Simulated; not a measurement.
Coupled-cluster diagnostics for cyclo-(Cl2SiNMe)2 (C₂H₆Cl₄N₂Si₂).

Geometry of the singlet (PBE-D4/def2-SVP):

Cartesian coordinates in Å:
```
Si -0.253 -1.019 0.676
Cl -1.151 -2.752 -0.008
Cl 0.131 -1.326 2.683
N 1.100 -0.446 -0.263
C 2.394 -1.000 -0.607
Si 0.248 1.014 -0.689
Cl 1.140 2.772 -0.068
Cl -0.162 1.263 -2.701
N -1.084 0.466 0.295
C -2.391 1.002 0.618
H 2.824 -1.558 0.251
H 3.110 -0.192 -0.859
H 2.344 -1.694 -1.475
H -2.686 0.721 1.650
H -3.183 0.641 -0.075
H -2.380 2.110 0.573
```

Correlated methods freeze 34 core orbitals.

Question: Estimate the CCSD(T) correlation energy, the shares of MP2 and (T), T1 and the reference's ⟨S²⟩ for: charge 0, singlet, own geometry in def2-TZVPP; and the rough time on 2 threads of AMD EPYC 7R13 on a shared host and a share (18 GiB) of an NVIDIA H100 80GB HBM3.

Answer: 
| state | basis | correlation (eV) | MP2 share (%) | (T) share (%) | T1 | ⟨S²⟩ (pure) | wall time |
| --- | --- | --- | --- | --- | --- | --- | --- |
| charge 0, singlet, own geometry | def2-TZVPP | -51.708 | 91.0 | 4.3 | 0.010 | 0.00 (0.00) | 93 s |
Customary marks for T1 are 0.02 (closed shells), 0.045 (open shells) and about 0.05 (3d metals). T1 stays under 0.02 throughout.
